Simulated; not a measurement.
Calculated with an electronic-structure code (gas phase, PBE0-D4/def2-TZVP geometries, no zero-point term in ΔE). CCSD(T)/CBS adds triple-zeta CCSD(T) − MP2 to the extrapolated MP2 energy (def2 sets, frozen cores). Functionals use def2-TZVPP. B3LYP here is the variant with VWN-RPA as its local correlation; programs differ in this. HSE06 is defined as in plane-wave codes. def2 core potentials past Kr. For In outer-core shells are correlated without core-valence functions, which leaves a few kJ/mol of doubt a bond. Each species was taken in one conformer, which may not be the lowest.

Consider the redistribution: `C[O][InH][Cl]` + `COB(O)O` → `C[O][InH][O]C` + `OB(O)Cl`.

```json
{"level": "revPBE-D4", "ΔE (kcal/mol)": "31.0", "difference from CCSD(T)/CBS": "-2.9"}
{"level": "BLYP-D4", "ΔE (kcal/mol)": "32.2", "difference from CCSD(T)/CBS": "-1.7"}
{"level": "r2SCAN-D4", "ΔE (kcal/mol)": "34.1", "difference from CCSD(T)/CBS": "0.2"}
{"level": "PBE0-D4", "ΔE (kcal/mol)": "34.6", "difference from CCSD(T)/CBS": "0.7"}
{"level": "B3LYP-D4", "ΔE (kcal/mol)": "34.7", "difference from CCSD(T)/CBS": "0.8"}
{"level": "HSE06-D4", "ΔE (kcal/mol)": "34.7", "difference from CCSD(T)/CBS": "0.8"}
{"level": "BHLYP-D4", "ΔE (kcal/mol)": "37.8", "difference from CCSD(T)/CBS": "3.9"}
{"level": "ωB97X-V", "ΔE (kcal/mol)": "34.4", "difference from CCSD(T)/CBS": "0.5"}
{"level": "ωB97M-V", "ΔE (kcal/mol)": "34.9", "difference from CCSD(T)/CBS": "1.0"}
{"level": "r2SCANh", "ΔE (kcal/mol)": "34.9", "difference from CCSD(T)/CBS": "1.0"}
{"level": "r2SCAN0", "ΔE (kcal/mol)": "36.2", "difference from CCSD(T)/CBS": "2.3"}
{"level": "CAM-B3LYP", "ΔE (kcal/mol)": "35.5", "difference from CCSD(T)/CBS": "1.6"}
{"level": "CCSD(T)/def2-SVP", "ΔE (kcal/mol)": "35.2", "difference from CCSD(T)/CBS": "1.3"}
{"level": "MP2/def2-TZVPP", "ΔE (kcal/mol)": "33.3", "difference from CCSD(T)/CBS": "-0.6"}
{"level": "SCS-MP2/def2-TZVPP", "ΔE (kcal/mol)": "33.7", "difference from CCSD(T)/CBS": "-0.2"}
{"level": "CCSD/def2-TZVPP", "ΔE (kcal/mol)": "35.2", "difference from CCSD(T)/CBS": "1.3"}
{"level": "CCSD(T)/CBS", "ΔE (kcal/mol)": "33.9", "difference from CCSD(T)/CBS": "0"}
```

Largest T1 diagnostic among the species: 0.017.

Leaving LDA and LC-ωPBE aside and taking each functional with its dispersion term where it has one, the values spread over 6.8 kcal/mol, from revPBE-D4 to BHLYP-D4. LDA lies +1.8 kcal/mol from PBE without D4. From BLYP to BHLYP (50 % exact exchange), in def2-TZVPP and without D4, ΔE moves by +5.5 kcal/mol.

CCSD(T)/CBS has its own doubt, a few kJ/mol and more with outer-core shells, so smaller differences from it don't rank the levels.

Wall times of runs on species here (6 to 12 atoms): revPBE-D4/def2-TZVPP single point (4 runs), 1.2 to 8.6 s each; PBE-D4/def2-TZVPP single point (4 runs), 1.4 to 8.5 s each; B3LYP-D4/def2-TZVPP single point (4 runs), 2.3 to 11 s each; CCSD(T)/def2-SVP single point (4 runs), 2.9 to 13 s each; wB97M-V/def2-TZVPP single point (4 runs), 6 to 30 s each; PBE0-D4/def2-TZVP vibrational analysis (4 runs), 72 s to 4 min each. They ran on 2 to 4 threads of Arm Neoverse V1 or Arm Neoverse V2 (where recorded). Some hosts were shared with other jobs. The program was a development build.
